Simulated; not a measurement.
CH$_{8}$OSi$_{2}$ (`C[SiH2][SiH2]O`). Total charge 0; spin multiplicity 1.

```xyz
12

C    -0.9361   -1.4636   -0.7839
Si   -0.5393   -0.4338    0.7346
Si    1.2598    1.0267    0.3618
O     0.9385    2.1114   -0.8510
H    -0.0868   -2.0951   -1.0535
H    -1.1610   -0.8197   -1.6371
H    -1.7989   -2.1087   -0.6050
H    -0.2120   -1.3156    1.8929
H    -1.7329    0.3765    1.1228
H     1.6059    1.7312    1.6326
H     2.4612    0.2821   -0.0978
H     0.2017    2.7086   -0.7165
```

Q: List the harmonic frequencies (cm⁻¹, unscaled) at PBE0-D4/def2-TZVP. (Best estimate.)

A: The calculation gave: 56, 107, 148, 182, 229, 395, 414, 492, 612, 676, 707, 741, 829, 843, 884, 900, 912, 929, 948, 1276, 1452, 1452, 2174, 2185, 2195, 2222, 3054, 3140, 3141, 3923.

Q: Is this a minimum?

A: Yes, all 30 modes are real.

Q: Give the ideal-gas thermochemistry at 298.15 K and 1 bar (rigid rotor, harmonic oscillator; point group C1, symmetry number 1).

A: Zero-point energy 222.6 kJ/mol; H(298) − E = 245.8 kJ/mol; entropy 359.9 J/(mol·K), of which translation 165.3, rotation 111.8, vibration 82.7; G(298) − E = 138.5 kJ/mol. Modes under 100 cm⁻¹ are hindered rotations or soft bends, so the harmonic entropy is rough.

Wall-clock times of runs on this molecule (12 atoms): PBE0-D4/def2-TZVP relaxation, 30 s; PBE0-D4/def2-TZVP vibrational analysis, 2.2 min. They ran on 4 threads of Arm Neoverse V1. The hosts were shared, and the program was a development build.
